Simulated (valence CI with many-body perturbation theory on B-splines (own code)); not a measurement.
# Valence orbitals of Th⁶⁹⁺

Method: relativistic CI+MBPT: three valence electrons over a frozen Dirac-Fock core [Ar], a basis of 7 s, 7 p, 8 d, 6 f, 4 g, 1 h functions for each j, with the one-electron correlation potential Σ1 (screened to all orders), the two-electron term Σ2, the three-electron term Σ3, Breit, model QED; selected single and double excitations, second order for the rest, scaled by the run's own slope (own B-spline code, finite nucleus).

The last digits are not significant, and no measured levels were compared; by estimate large intervals hold to a few tenths of a per cent, small ones and those within an open d or f shell to about a per cent. Excitations out of the core, of the other parity, are not computed and may begin above about 302 eV (a cautious bound); beyond it only levels of the ground parity were kept, without lifetimes. Only levels of the ground parity were solved; by the run's estimate the other parity begins above the list, which can be wrong where configurations are misplaced.

These are the spectroscopic orbitals of the CI (the correlating ones are not listed), shaped by the core and the other valence electrons. h is the expectation value of the core's Dirac-Fock operator, without the valence repulsion; Σ1 is computed up to l = 3 at one energy for each symmetry, that of its lowest orbital but kept below the first core excitation, so for empty shells it is not the orbital's own correlation shift; Breit and QED include the response of the core.

| Orbital | h (hartree) | Σ1 (cm⁻¹) | Breit (cm⁻¹) | QED (cm⁻¹) | ⟨r⟩ (bohr) |
| --- | --- | --- | --- | --- | --- |
| 4s1/2 | -197.2 | -9413 | 37306 | 29684 | 0.2784 |
| 5s1/2 | -121.21 | -3604 | 17720 | 14513 | 0.4528 |
| 6s1/2 | -81.989 | -1809 | 9632 | 8102 | 0.6705 |
| 4p1/2 | -192.84 | -12003 | 59660 | 3548 | 0.2714 |
| 5p1/2 | -119.05 | -4337 | 28916 | 1770 | 0.4478 |
| 6p1/2 | -80.768 | -2145 | 15760 | 999 | 0.6675 |
| 4p3/2 | -179.99 | -10490 | 30909 | 5216 | 0.2924 |
| 5p3/2 | -112.75 | -4048 | 15338 | 2631 | 0.4739 |
| 6p3/2 | -77.219 | -2047 | 9730 | 1497 | 0.6990 |
| 3d3/2 | -320.76 | -23249 | 69113 | -3912 | 0.1287 |
| 4d3/2 | -174.33 | -12133 | 27077 | -1054 | 0.2728 |
| 5d3/2 | -110.01 | -4690 | 13268 | -454 | 0.4582 |
| 3d5/2 | -313.55 | -19672 | 37620 | -142 | 0.1332 |
| 4d5/2 | -171.51 | -11034 | 14675 | 327 | 0.2783 |
| 5d5/2 | -108.59 | -4175 | 7139 | 227 | 0.4650 |
| 4f5/2 | -166.61 | -31034 | 5140 | -1063 | 0.2439 |
| 5f5/2 | -106.32 | -11733 | 2231 | -496 | 0.4335 |
| 4f7/2 | -165.52 | -22095 | 1062 | -389 | 0.2465 |
| 5f7/2 | -105.74 | -8457 | 633 | -153 | 0.4366 |
| 5g7/2 | -104.41 |  | 518 | -174 | 0.3870 |
| 5g9/2 | -104.12 |  | -5.8 | 2.6 | 0.3888 |

Among the shells of the start configuration 3d3, Σ1 is largest in size for 3d3/2, where it is 0.033 % of h.

Lowest root of each symmetry, sizes in configuration state functions:

| J | Parity | Roots | Reference | Variational | Second order | Change by selected CI (cm⁻¹) | Change by second order (cm⁻¹) |
| --- | --- | --- | --- | --- | --- | --- | --- |
| 1/2 | even | 2 | 54 | 2130 | 237 | -7064 | 0 |
| 3/2 | even | 5 | 90 | 3909 | 2407 | -7349 | 0 |
| 5/2 | even | 5 | 102 | 4716 | 387 | -5296 | 0 |
| 7/2 | even | 3 | 89 | 4534 | 499 | -6232 | 0 |
| 9/2 | even | 3 | 68 | 3872 | 406 | -5940 | 0 |
| 11/2 | even | 1 | 37 | 2605 | 547 | -5895 | -1 |

The run behind this needed 12 s of wall time on one thread of Intel Xeon at 2.3 GHz. The host was shared with other jobs.
